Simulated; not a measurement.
**Four-centre ligand exchange**

Start structure (CH6OZn, closed shell), relaxed at PBE0-D4/def2-TZVP:

```
9
angstrom
Zn -1.0736 -0.6175 -1.2608
H -0.2205 -1.5074 -2.1412
O -2.0335 0.4377 -0.1967
H 1.2471 -0.8627 0.8552
C 1.2526 0.2268 0.7981
H -2.9612 0.5493 -0.4069
H 0.2433 0.6175 0.9376
H 1.6477 0.5388 -0.1699
H 1.8981 0.6175 1.5845
```

The step: ZnH₂O ([OH][ZnH]) + CH₄ → CH₄OZn ([CH3][Zn][OH]) + H₂; bonds formed: Zn1–C5, H2–H4; bonds broken: Zn1–H2, H4–C5. Computed with an electronic-structure code (basis: def2-TZVPP and def2-QZVPP); correlated methods freeze the cores. The 3s and 3p shells of Cu and Zn are frozen; filled d shells are correlated. Extrapolation: Hartree–Fock as exp(−7.88 √X), correlation as X^−2.97. Energies below are by CCSD(T) at an estimated basis limit (MP2 extrapolated from triple and quadruple zeta, plus CCSD(T) − MP2 in triple zeta).

Task: What are the electronic barrier and the energy of the step, from the start structure to the end structure? (To be estimated.)

Result: By the calculation: Barrier 57.45 kcal/mol; step energy 10.14 kcal/mol (uphill); reverse barrier, their difference, 47.31 kcal/mol. Barrier and step energy count from the start structure, the reverse barrier from the end structure.

The saddle point: One imaginary mode of 1589i cm⁻¹.
```
  pair  start (Å)  saddle (Å)  end (Å)
Zn1–C5       3.22        2.14     1.92
 H2–H4       3.40        1.11     0.75
Zn1–H2       1.51        1.76     3.34
 H4–C5       1.09        1.53     3.67
```

Zero-point energy (harmonic, PBE0-D4): ZPE is 40.66 kcal/mol at the start and 38.15 kcal/mol at the saddle, so the barrier goes from 57.45 to 54.94 kcal/mol.

The T1 diagnostic stays at or below 0.016. The end structure is not quite a true minimum (one mode of 70i cm⁻¹).

Labels in which every atom is bracketed show which atoms are joined, not bond orders.

For scale, one of the runs: CCSD(T)/def2-TZVPP, 210 basis functions (an equivalent command: `dft run in.yaml --threads 4`). Hardware: 4 CPU threads, shared host. Wall time 86 s; peak host memory 2.9 GiB.
